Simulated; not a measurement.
The numbers below are computed, except where a source is named.
Kinetic energies: the exact non-interacting value of the Kohn-Sham orbitals and orbital-free approximations, as 100 (|E| - |E exact|)/|E exact|, negative where the magnitude is too small. Species: Cr [Ar] 3d5 4s1; Cs+ [Xe]; Cs [Xe] 6s1; Lr3+ [Rn] 5f14; Hf4+ [Xe] 4f14. Level of theory: non-relativistic Kohn-Sham, exchange-only LDA, spin-polarised, spherical densities, point nucleus (a radial shooting solver on a logarithmic mesh with Libxc functionals). Every spin shell is full or empty, so the densities are truly spherical. Functionals are evaluated on that one density, not self-consistently.

| functional | Cr | Cs+ | Cs | Lr3+ | Hf4+ |
|---|---|---|---|---|---|
| exact (hartree) | 1040.27 | 7545.16 | 7545.28 | 33539.2 | 14307.5 |
| Thomas-Fermi | -6.72 | -5.17 | -5.17 | -4.24 | -4.84 |
| TF + vW | +46.63 | +35.08 | +35.08 | +28.24 | +31.88 |
| TF + vW/9 | -0.79 | -0.70 | -0.70 | -0.63 | -0.76 |
| TF + vW/5 | +3.95 | +2.88 | +2.88 | +2.25 | +2.51 |
| LC94 | -0.04 | +0.04 | +0.04 | +0.04 | -0.04 |
| APBEK | +0.06 | +0.09 | +0.09 | +0.05 | -0.01 |
| revAPBEK | +0.34 | +0.26 | +0.26 | +0.17 | +0.13 |
| Perdew 92 | -0.78 | -0.69 | -0.69 | -0.63 | -0.75 |
| Pearson | -1.38 | -0.92 | -0.92 | -0.76 | -0.93 |
| LKT | +25.77 | +18.45 | +18.45 | +14.47 | +16.52 |
| PG1 | +20.56 | +14.46 | +14.46 | +11.25 | +12.88 |

Timing: 5 timed runs behind this needed 0.17 to 0.39 s of wall time each (median 0.25 s), on one thread (processor not recorded).
